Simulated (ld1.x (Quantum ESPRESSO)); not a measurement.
Pseudopotential generation for Pd: ultrasoft, BP86, scalar-relativistic.

The input file (ld1.x (Quantum ESPRESSO) 7.5):

```
&input
   title='Pd', zed=46., rel=1, dft='BP', iswitch=3,
   config='[Kr] 4d9.5 5s0 5p0',
   nld=3, rlderiv=4.35, eminld=-3.0, emaxld=5.0, deld=0.02
 /
 &inputp
   pseudotype=3, tm=.true., lloc=-1, rcloc=3.15,
   nlcc=.true., rcore=1.75,
   which_augfun='PSQ', rmatch_augfun=1.80,
   file_pseudopw='Pd.UPF', file_wfcaegen='ae.wfc', file_wfcncgen='nc.wfc', file_beta='beta', file_chi='chi', file_wfcusgen='us.wfc'
 /
6
5S  1  0   0.00   0.00  2.80  3.10  0.0
5S  1  0   0.00   3.25  2.80  3.10  0.0
5P  2  1   0.00   0.00  3.75  4.00  0.0
5P  2  1   0.00   3.25  3.75  4.00  0.0
4D  3  2   9.50   0.00  1.80  2.00  0.0
4D  3  2   0.00  -0.35  1.80  2.00  0.0
 &test
   configts(1)='4d9.5 5s0 5p0'
 /
```

Command:

```bash
ld1.x < Pd.in > Pd.out
```

Resulting log (shortened: banner, matrices, multipoles, cross overlaps and the repeated all-electron block are left out):

```
Program LD1 v.7.5
     --------------------------- All-electron run ----------------------------

     Pd
     scalar relativistic calculation

     atomic number is 46.00
     dft =BP   lsd =0 sic =0 latt =0  beta=0.20 tr2=1.0E-14
     Exchange-correlation= BP
                           (   1   1   1   1   0   0   0)
     mesh =1235 r(mesh) =  99.12271 a.u. xmin = -7.00 dx = 0.01250
     1 Ry =  13.60569312 eV, c = 137.03599908

     n l     nl                  e(Ry)          e(Ha)          e(eV)
     1 0     1S 1( 2.00)     -1776.9531      -888.4766    -24176.6788
     2 0     2S 1( 2.00)      -259.7724      -129.8862     -3534.3833
     2 1     2P 1( 6.00)      -232.9413      -116.4706     -3169.3276
     3 0     3S 1( 2.00)       -47.1588       -23.5794      -641.6284
     3 1     3P 1( 6.00)       -38.3402       -19.1701      -521.6451
     4 0     4S 1( 2.00)        -6.6728        -3.3364       -90.7884
     4 1     4P 1( 6.00)        -4.1600        -2.0800       -56.5999
     3 2     3D 1(10.00)       -24.3324       -12.1662      -331.0589
     4 2     4D 1( 9.50)        -0.6716        -0.3358        -9.1377
     5 0     5S 1( 0.00)        -0.5193        -0.2596        -7.0648
     5 1     5P 1( 0.00)        -0.2148        -0.1074        -2.9224

     final scf error:  2.5E-15 reached in  29 iterations

     Etot =  -10093.537531 Ry,   -5046.768766 Ha, -137329.574173 eV

     Ekin =   10469.563979 Ry,    5234.781990 Ha,  142445.674630 eV
     Encl =  -24371.156315 Ry,  -12185.578157 Ha, -331586.473869 eV
     Eh   =    4097.578436 Ry,    2048.789218 Ha,   55750.394747 eV
     Exc  =    -289.523632 Ry,    -144.761816 Ha,   -3939.169682 eV

     normalization and overlap integrals

     s(1S/1S) =  1.000000  <r> =   0.0318  <r2> =    0.0014  r(max) =   0.0207
     s(2S/2S) =  1.000000  <r> =   0.1383  <r2> =    0.0226  r(max) =   0.1175
     s(2P/2P) =  1.000000  <r> =   0.1206  <r2> =    0.0178  r(max) =   0.0938
     s(3S/3S) =  1.000000  <r> =   0.3793  <r2> =    0.1646  r(max) =   0.3401
     s(3P/3P) =  1.000000  <r> =   0.3787  <r2> =    0.1666  r(max) =   0.3358
     s(4S/4S) =  1.000000  <r> =   0.9458  <r2> =    1.0148  r(max) =   0.8469
     s(4P/4P) =  1.000000  <r> =   1.0425  <r2> =    1.2482  r(max) =   0.9129
     s(3D/3D) =  1.000000  <r> =   0.3577  <r2> =    0.1526  r(max) =   0.2819
     s(4D/4D) =  1.000000  <r> =   1.5175  <r2> =    2.8711  r(max) =   1.1012
     s(5S/5S) =  1.000000  <r> =   3.0663  <r2> =   10.8126  r(max) =   2.5443
     s(5P/5P) =  1.000000  <r> =   4.4136  <r2> =   23.0160  r(max) =   3.3918

     ------------------------ End of All-electron run ------------------------

     --------------------- Generating US pseudopotential ---------------------

      Generating local potential from pseudized AE potential:
      Matching radius rcloc =   3.1500

      Local pseudo, rcloc= 3.147 Estimated cut-off energy=     2.40 Ry

      Computing core charge for nlcc:

       r > 1.77 : true rho core
       r < 1.77 : rho core = a sin(br)/r    a=   1.72  b=   1.56

      Integrated core pseudo-charge :   2.40
      Wfc-us  5S rcutus= 3.069  Estimated cut-off energy=     5.01 Ry
      Wfc-us  5S rcutus= 3.069  Estimated cut-off energy=     4.75 Ry
      Wfc-us  5P rcutus= 4.040  Estimated cut-off energy=     4.71 Ry
      Wfc-us  5P rcutus= 4.040  Estimated cut-off energy=     6.87 Ry
      Wfc-us  4D rcutus= 2.006  Estimated cut-off energy=    29.02 Ry
      Wfc-us  4D rcutus= 2.006  Estimated cut-off energy=    31.41 Ry

     Q pseudized with Bessel functions
     Expected ecutrho=     139.6682 due to l1=  2   l2=  2

     ------------------- End of pseudopotential generation -------------------

     Computing logarithmic derivative in   4.32810
     Computing logarithmic derivative in   4.32810
     Computing the partial wave expansion
     R is outside the sphere for l=    0 j= 0.00
     R is outside the sphere for l=    0 j= 0.00
     R is outside the sphere for l=    1 j= 0.00
     R is outside the sphere for l=    1 j= 0.00
     R is outside the sphere for l=    2 j= 0.00
     R is outside the sphere for l=    2 j= 0.00

     ---------------------- Testing the pseudopotential ----------------------

     Pd
     scalar relativistic calculation

     atomic number is 46.00   valence charge is 10.00
     dft =BP   lsd =0 sic =0 latt =0  beta=0.20 tr2=1.0E-14
     mesh =1235 r(mesh) =  99.12271 xmin = -7.00 dx = 0.01250

     n l     nl             e AE (Ry)        e PS (Ry)    De AE-PS (Ry)
     3 2     4D   1( 9.50)       -0.67161       -0.67161        0.00000
     1 0     5S   1( 0.00)       -0.51926       -0.51926        0.00000
     2 1     5P   1( 0.00)       -0.21479       -0.21479        0.00000

     eps = 3.0E-17  iter =  6

     Etot =  -10093.537531 Ry,   -5046.768766 Ha, -137329.574173 eV
     Etotps =   -66.159373 Ry,     -33.079687 Ha,    -900.144132 eV

     Ekin =      27.107592 Ry,      13.553796 Ha,     368.817573 eV
     Encl =    -126.237364 Ry,     -63.118682 Ha,   -1717.546838 eV
     Ehrt =      60.277287 Ry,      30.138643 Ha,     820.114268 eV
     Ecxc =     -14.248780 Ry,      -7.124390 Ha,    -193.864529 eV
     (Ecc =      -1.911046 Ry,      -0.955523 Ha,     -26.001104 eV)
     Epseu=     -13.058108 Ry,      -6.529054 Ha,    -177.664605 eV

     ---------------------- End of pseudopotential test ----------------------
```

Generation and configuration tests took about 1.6 s on one core of a shared server CPU.

Transferability test of the new file with ld1.x, input:

```
&input
   title='Pd', zed=46., rel=1, dft='BP', iswitch=2,
   config='[Kr] 4d9.5 5s0 5p0'
 /
 &test
   file_pseudo='Pd.UPF', nconf=8,
   configts(1)='4d9.5 5s0 5p0',
   configts(2)='4d10 5s0 5p0',
   configts(3)='4d9 5s0 5p0',
   configts(4)='4d8 5s0 5p0',
   configts(5)='4d6 5s0 5p0',
   configts(6)='4d9 5s0 5p1',
   configts(7)='4d8 5s1 5p0',
   configts(8)='4d9 5s1 5p0'
 /
```

```bash
ld1.x < Pd.test.in > Pd.test.out
```

Pseudopotential blocks of its output, shortened (energy terms left out; the distinct warnings before each block abridged to one line each):

```
     ---------------------- Testing the pseudopotential ----------------------

     n l     nl             e AE (Ry)        e PS (Ry)    De AE-PS (Ry)
     3 2     4D   1( 9.50)       -0.67161       -0.67161        0.00000
     1 0     5S   1( 0.00)       -0.51926       -0.51926        0.00000
     2 1     5P   1( 0.00)       -0.21479       -0.21479        0.00000

     eps = 3.2E-16  iter =  6

     Etot =  -10093.537531 Ry,   -5046.768765 Ha, -137329.574169 eV
     Etotps =   -66.159373 Ry,     -33.079687 Ha,    -900.144133 eV

     ---------------------- End of pseudopotential test ----------------------

          Warning: n=3, l=2 expected 0 nodes, found 1
     ---------------------- Testing the pseudopotential ----------------------

     n l     nl             e AE (Ry)        e PS (Ry)    De AE-PS (Ry)
     3 2     4D   1(10.00)       -0.30756       -0.28807       -0.01949  !
     1 0     5S   1( 0.00)       -0.25379       -0.25671        0.00291
     2 1     5P   1( 0.00)       -0.02239       -0.02562        0.00323

     eps = 4.4E-15  iter = 23

     Etot =  -10093.780115 Ry,   -5046.890057 Ha, -137332.874689 eV
     Etotps =   -66.396069 Ry,     -33.198034 Ha,    -903.364539 eV
     dEtot_ae =      -0.242584 Ry
     dEtot_ps =      -0.236696 Ry,   Delta E=      -0.005888 Ry

     ---------------------- End of pseudopotential test ----------------------

          ---------------------- Testing the pseudopotential ----------------------

     n l     nl             e AE (Ry)        e PS (Ry)    De AE-PS (Ry)
     3 2     4D   1( 9.00)       -1.08282       -0.87620       -0.20662  !
     1 0     5S   1( 0.00)       -0.81679       -0.75819       -0.05860  !
     2 1     5P   1( 0.00)       -0.45327       -0.42952       -0.02374  !

     eps = 1.6E-15  iter = 51

     Etot =  -10093.100677 Ry,   -5046.550339 Ha, -137323.630471 eV
     Etotps =   -64.720071 Ry,     -32.360036 Ha,    -880.561431 eV
     dEtot_ae =       0.436854 Ry
     dEtot_ps =       1.439302 Ry,   Delta E=      -1.002448 Ry

     ---------------------- End of pseudopotential test ----------------------

          ---------------------- Testing the pseudopotential ----------------------

     n l     nl             e AE (Ry)        e PS (Ry)    De AE-PS (Ry)
     3 2     4D   1( 8.00)       -2.01547       -2.26518        0.24971  !
     1 0     5S   1( 0.00)       -1.48704       -1.58631        0.09927  !
     2 1     5P   1( 0.00)       -1.02157       -1.05251        0.03094  !

     eps = 3.9E-15  iter = 18

     Etot =  -10091.562662 Ry,   -5045.781331 Ha, -137302.704716 eV
     Etotps =   -63.029258 Ry,     -31.514629 Ha,    -857.556742 eV
     dEtot_ae =       1.974868 Ry
     dEtot_ps =       3.130116 Ry,   Delta E=      -1.155247 Ry

     ---------------------- End of pseudopotential test ----------------------

          Warning: n=1, l=0 expected 0 nodes, found 1
     Warning: n=2, l=1 expected 0 nodes, found 1
     ---------------------- Testing the pseudopotential ----------------------

     n l     nl             e AE (Ry)        e PS (Ry)    De AE-PS (Ry)
     3 2     4D   1( 6.00)       -4.21372       -4.89153        0.67780  !
     1 0     5S   1( 0.00)       -3.05945       -3.05945        0.00000
     2 1     5P   1( 0.00)       -2.42211       -2.77878        0.35666  !

     eps = 1.1E-15  iter =  9

     Etot =  -10085.398796 Ry,   -5042.699398 Ha, -137218.841039 eV
     Etotps =   -55.899851 Ry,     -27.949926 Ha,    -760.556221 eV
     dEtot_ae =       8.138735 Ry
     dEtot_ps =      10.259522 Ry,   Delta E=      -2.120787 Ry

     ---------------------- End of pseudopotential test ----------------------
```

The test run then stopped with an error in chargeps: “negative rho”.
